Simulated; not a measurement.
An input meant for Al₁₅N₁₅H₃₆, a nanocrystal cut from wurtzite AlN (hydrogen-capped) (charge 0, singlet).

```yaml
crystal:
  periodic: [false, false, false]
  atoms:
    - {symbol: N, position_ang: [-0.817081, -4.039571, -0.521135]}
    - {symbol: Al, position_ang: [-2.461202, -3.208106, 0.231835]}
    - {symbol: Al, position_ang: [-2.485169, -1.433038, -2.332295]}
    - {symbol: N, position_ang: [-2.400864, -1.386049, -0.400954]}
    - {symbol: Al, position_ang: [-4.008549, -0.528327, 0.234353]}
    - {symbol: N, position_ang: [-3.907544, 1.312376, -0.516026]}
    - {symbol: Al, position_ang: [0.845334, -3.204604, 0.030941]}
    - {symbol: N, position_ang: [0.628317, -3.167165, 1.977964]}
    - {symbol: Al, position_ang: [0.711242, -1.450455, -2.387495]}
    - {symbol: N, position_ang: [-0.832393, -0.477931, -2.943253]}
    - {symbol: N, position_ang: [0.740043, -1.371304, -0.487214]}
    - {symbol: Al, position_ang: [-0.839120, -0.484641, 0.142961]}
    - {symbol: Al, position_ang: [0.749897, -1.399182, 2.793580]}
    - {symbol: N, position_ang: [-0.741665, -0.430056, 2.080172]}
    - {symbol: Al, position_ang: [-0.902740, 1.344384, -2.384932]}
    - {symbol: N, position_ang: [-0.818203, 1.327143, -0.484751]}
    - {symbol: Al, position_ang: [-2.352905, 2.334096, 0.036076]}
    - {symbol: Al, position_ang: [-0.834460, 1.345395, 2.795992]}
    - {symbol: N, position_ang: [-2.427340, 2.124720, 1.982873]}
    - {symbol: N, position_ang: [2.287887, -0.444405, -3.006045]}
    - {symbol: Al, position_ang: [2.339113, -0.477038, 0.115103]}
    - {symbol: N, position_ang: [2.258196, -0.445811, 2.060476]}
    - {symbol: Al, position_ang: [2.428771, 1.404786, -2.373344]}
    - {symbol: N, position_ang: [0.756181, 2.207771, -3.003742]}
    - {symbol: N, position_ang: [2.309660, 1.334211, -0.493856]}
    - {symbol: Al, position_ang: [0.756134, 2.264342, 0.117511]}
    - {symbol: Al, position_ang: [2.313566, 1.333263, 2.797177]}
    - {symbol: N, position_ang: [0.744678, 2.176036, 2.062754]}
    - {symbol: Al, position_ang: [3.942062, 2.276753, 0.028537]}
    - {symbol: N, position_ang: [3.858106, 2.224806, 2.024361]}
    - {symbol: H, position_ang: [-0.821272, -5.045580, -0.290033]}
    - {symbol: H, position_ang: [-0.925369, -4.010234, -1.551914]}
    - {symbol: H, position_ang: [-3.737587, -4.046096, -0.254412]}
    - {symbol: H, position_ang: [-2.144143, -3.244765, 1.843652]}
    - {symbol: H, position_ang: [-2.322460, -2.950615, -2.874184]}
    - {symbol: H, position_ang: [-3.718683, -0.532826, -2.871904]}
    - {symbol: H, position_ang: [-5.372975, -1.213931, -0.251586]}
    - {symbol: H, position_ang: [-3.880442, -0.237641, 1.846516]}
    - {symbol: H, position_ang: [-3.937233, 1.205502, -1.546935]}
    - {symbol: H, position_ang: [-4.780766, 1.811210, -0.283357]}
    - {symbol: H, position_ang: [2.170068, -4.023131, -0.330207]}
    - {symbol: H, position_ang: [-0.349867, -3.471683, 2.183129]}
    - {symbol: H, position_ang: [1.244026, -3.844469, 2.452340]}
    - {symbol: H, position_ang: [0.809834, -2.950282, -2.957857]}
    - {symbol: H, position_ang: [-0.936184, -0.536925, -3.971342]}
    - {symbol: H, position_ang: [0.810215, -1.558282, 4.383244]}
    - {symbol: H, position_ang: [-1.599072, -0.924946, 2.396530]}
    - {symbol: H, position_ang: [-2.153035, 2.180165, -2.953038]}
    - {symbol: H, position_ang: [-2.400038, 3.891083, -0.322931]}
    - {symbol: H, position_ang: [-0.940749, 1.475050, 4.385917]}
    - {symbol: H, position_ang: [-3.179601, 1.429108, 2.187609]}
    - {symbol: H, position_ang: [-2.706185, 2.995749, 2.458698]}
    - {symbol: H, position_ang: [2.385827, -0.508885, -4.031358]}
    - {symbol: H, position_ang: [3.118957, -0.946575, -2.641016]}
    - {symbol: H, position_ang: [3.648956, -1.280621, -0.375467]}
    - {symbol: H, position_ang: [3.108058, -0.929597, 2.400586]}
    - {symbol: H, position_ang: [3.693304, 2.135949, -3.023102]}
    - {symbol: H, position_ang: [0.748550, 2.326032, -4.028917]}
    - {symbol: H, position_ang: [0.736981, 3.178155, -2.637560]}
    - {symbol: H, position_ang: [0.714185, 3.801050, -0.371171]}
    - {symbol: H, position_ang: [2.411778, 1.388740, 4.393490]}
    - {symbol: H, position_ang: [0.750954, 3.153459, 2.404214]}
    - {symbol: H, position_ang: [5.242514, 1.404292, -0.350342]}
    - {symbol: H, position_ang: [3.834383, 3.840119, -0.345967]}
    - {symbol: H, position_ang: [4.724220, 1.785471, 2.374296]}
    - {symbol: H, position_ang: [3.912870, 3.193519, 2.376796]}
basis:
  gaussian: {orbitals: 6-31G, fitting: {mean_field: def2-universal-jkfit}, final_grid: {core_spheres: 20, valence_spheres: 16, degree: 47}}
total_charge: -3
magnetization: {spin_polarized: true, initial_magnetization: 1}
hamiltonian: {xc: {name: B2GP-PLYP}, pseudopotentials: {relativity: none}}
scf: {omitted_lower_state_checks: [starts]}
output: {forces: true}
```

```sh
$ dft run in.yaml --threads 4 --pin off --events-out ev --progress --plain --max-ram 66560MiB --backend cuda --devices 0, --max-vram 37GiB
```

It prints (some lines left out):

```
Functional definition: B2GP-PLYP
3723 factors; integrals over basis functions are off by at most 7.3e-2 eV
mean field evaluation 1: about -121741.9104 eV, gradient 7.5e1 eV
mean field evaluation 2: about -121741.9124 eV, gradient 7.5e1 eV
mean field evaluation 4: about -121765.3892 eV, gradient 1.4e1 eV
mean field evaluation 8: about -121767.7748 eV, gradient 1.0e0 eV
mean field evaluation 16: about -121768.2622 eV, gradient 1.3e-1 eV
mean field evaluation 32: about -121768.2642 eV, gradient 2.9e-4 eV
mean field -121768.29517319 eV, -4474.9023101000 hartree, gradient 2.1e-6 eV, S^2 1.739685; 0 other end points of the search recorded, 0 dependent functions left out
90 core orbitals not correlated: weight in the atoms' cores, before any rotation towards them, 1.000 or more for the frozen orbitals, at most 0.000 for the correlated occupied ones
reference -121768.29548946 eV, -4474.9023217226 hartree; 80, 79 occupied and 232, 233 virtual orbitals, 3723 factors
second order -75.47283650 eV of doubles, -0.00000000 eV of singles
Total energy: -121795.46571060 eV, -4475.9008089328 hartree
Atom 0 force    -0.256026    -0.185920    -0.776839 eV/Å
Atom 1 force     0.181358    -0.146445     0.375962 eV/Å
Atom 2 force     0.570066     0.167779    -0.071742 eV/Å
Atom 3 force    -0.386164     0.105254    -0.270471 eV/Å
Atom 4 force     0.518873    -0.384863     0.168860 eV/Å
Atom 5 force    -0.780899     0.219515    -0.602932 eV/Å
Atom 6 force    -0.060980    -0.619486     0.575602 eV/Å
Atom 7 force    -0.320792    -0.002279     0.506905 eV/Å
Atom 8 force     0.152967     0.506616    -0.757289 eV/Å
Atom 9 force    -0.919514    -0.543294     0.184651 eV/Å
Atom 10 force     0.069954    -0.110022     0.058129 eV/Å
Atom 11 force     0.434933     0.106044    -0.117596 eV/Å
Atom 12 force     0.356059    -0.184507    -0.211114 eV/Å
Atom 13 force    -0.601666    -0.211722     0.259630 eV/Å
Atom 14 force     0.701312    -0.156720    -1.026533 eV/Å
Atom 15 force    -0.363273     0.243117     0.060691 eV/Å
Atom 16 force     0.430375    -0.068511     0.348177 eV/Å
Atom 17 force     0.428122     0.605173    -0.127453 eV/Å
Atom 18 force    -1.031989    -0.151157     0.382951 eV/Å
Atom 19 force     0.869071    -0.567116     0.230357 eV/Å
Atom 20 force    -0.336775     0.248744     0.118037 eV/Å
Atom 21 force     0.375552    -0.202954     0.233318 eV/Å
Atom 22 force    -0.558025    -0.237114    -1.156009 eV/Å
Atom 23 force    -0.055848     0.934967     0.323093 eV/Å
Atom 24 force     0.353513     0.092442    -0.054743 eV/Å
Atom 25 force     0.193902    -0.146079     0.327581 eV/Å
Atom 26 force     0.141481     0.757051    -0.090748 eV/Å
Atom 27 force    -0.205449     0.040650     0.107983 eV/Å
Atom 28 force    -0.457604    -0.093741     0.628502 eV/Å
Atom 29 force     0.508170     0.042388    -0.071218 eV/Å
Atom 30 force     0.073976     0.315395     0.317975 eV/Å
Atom 31 force     0.027295     0.090553     0.085511 eV/Å
Atom 32 force    -0.264212    -0.227509    -0.051453 eV/Å
Atom 33 force    -0.287033     0.041823     0.116833 eV/Å
Atom 34 force    -0.217814    -0.152798    -0.118163 eV/Å
Atom 35 force    -0.319139     0.028427    -0.091611 eV/Å
Atom 36 force    -0.367841     0.036928    -0.033821 eV/Å
Atom 37 force    -0.229203    -0.020743     0.069279 eV/Å
Atom 38 force     0.195318    -0.031507     0.311345 eV/Å
Atom 39 force     0.335952    -0.163634     0.131040 eV/Å
Atom 40 force     0.246527     0.035473    -0.216875 eV/Å
Atom 41 force     0.379369    -0.140148    -0.254717 eV/Å
Atom 42 force    -0.028089     0.134419    -0.234795 eV/Å
Atom 43 force     0.003255    -0.246035     0.018152 eV/Å
Atom 44 force     0.358857     0.233535     0.225959 eV/Å
Atom 45 force    -0.071663     0.060540     0.321863 eV/Å
Atom 46 force     0.236523     0.067224    -0.150468 eV/Å
Atom 47 force    -0.328596     0.134336     0.105108 eV/Å
Atom 48 force    -0.138369     0.201056    -0.122094 eV/Å
Atom 49 force    -0.109906    -0.126818     0.312534 eV/Å
Atom 50 force     0.205109     0.283973    -0.176395 eV/Å
Atom 51 force     0.369773    -0.177448    -0.188853 eV/Å
Atom 52 force    -0.482113     0.348957     0.124776 eV/Å
Atom 53 force    -0.054522    -0.026506     0.090737 eV/Å
Atom 54 force     0.189844    -0.087146     0.028870 eV/Å
Atom 55 force    -0.233512     0.080326    -0.154451 eV/Å
Atom 56 force     0.319518     0.143505     0.083063 eV/Å
Atom 57 force     0.026621    -0.599358     0.078246 eV/Å
Atom 58 force    -0.022590     0.038158     0.112053 eV/Å
Atom 59 force    -0.027007     0.172361    -0.054347 eV/Å
Atom 60 force    -0.059841    -0.237800     0.313841 eV/Å
Atom 61 force     0.056484    -0.256263    -0.148744 eV/Å
Atom 62 force     0.277787     0.005290    -0.171086 eV/Å
Atom 63 force     0.174668     0.191534    -0.217201 eV/Å
Atom 64 force     0.149412    -0.214412    -0.009229 eV/Å
Atom 65 force    -0.335542     0.006499    -0.008627 eV/Å
Dipole moment:    -0.412757     0.512243     0.204671 e Å
Checks for a lower state left out: starts
```

Problem. What is wrong with this run?

Solution. The charge is far from what the species holds (-3 typed, 0 meant). Self-consistency was reached. The result belongs to that input, not to the species as meant. The highest occupied level of an anion often lies above zero with these methods, and sets without diffuse functions describe the outer electron poorly. The charge -3 doublet is spin-contaminated (final ⟨S²⟩ up to 1.74, 0.75 for a pure state).

Time and hardware: the calculation behind this (66 atoms in its input) took 68 s on one NVIDIA H100 GPU, with 4 threads of AMD EPYC 7R13. The host and GPU were shared, and the program was a development build.
